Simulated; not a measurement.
Br11+, configuration [Ar] 3d6 (the NIST ground configuration). Calculated with a radial shooting solver on a logarithmic mesh with Libxc functionals: scalar-relativistic Kohn-Sham, XLYP, spin-polarised, spherical densities, finite nucleus; open shells are filled with parallel spins first; Fermi nuclear charge, rms radius 4.1629 fm.

Normalised radial functions P(r) = r R(r), r in bohr:

r	3p up	4s up
0.003055	0.0055	0.0803
0.003914	0.0087	0.0989
0.005016	0.0137	0.1206
0.006428	0.0216	0.1453
0.008237	0.0337	0.1722
0.01056	0.0523	0.1996
0.01363	0.0816	0.2253
0.01747	0.1238	0.2427
0.02239	0.1844	0.2456
0.02869	0.2684	0.2249
0.03677	0.3788	0.1707
0.04712	0.5131	0.0759
0.06086	0.6627	-0.0635
0.07799	0.7865	-0.2208
0.09995	0.8366	-0.3590
0.1281	0.7450	-0.4156
0.1641	0.4520	-0.3259
0.2103	-0.0500	-0.0661
0.2717	-0.6927	0.3086
0.3482	-1.2419	0.5952
0.4461	-1.5040	0.5912
0.5717	-1.3811	0.1985
0.7326	-0.9747	-0.4378
0.9464	-0.5015	-0.9791
1.213	-0.1856	-1.0789
1.554	-0.0451	-0.7683
1.991	-0.0063	-0.3395
2.552	-0.0004	-0.0874
3.27	0.0000	-0.0119

3p up: eigenvalue -435.08 eV, 1 radial node at r = 0.206 bohr, <r> = 0.527 bohr, 90 % of the charge inside 0.794 bohr. 4s up (empty): eigenvalue -203.33 eV, 3 radial nodes at r = 0.0546, 0.221, 0.621 bohr, <r> = 1.18 bohr, 90 % of the charge inside 1.67 bohr.

The calculation behind this took 0.16 s of wall time on one thread (processor not recorded).
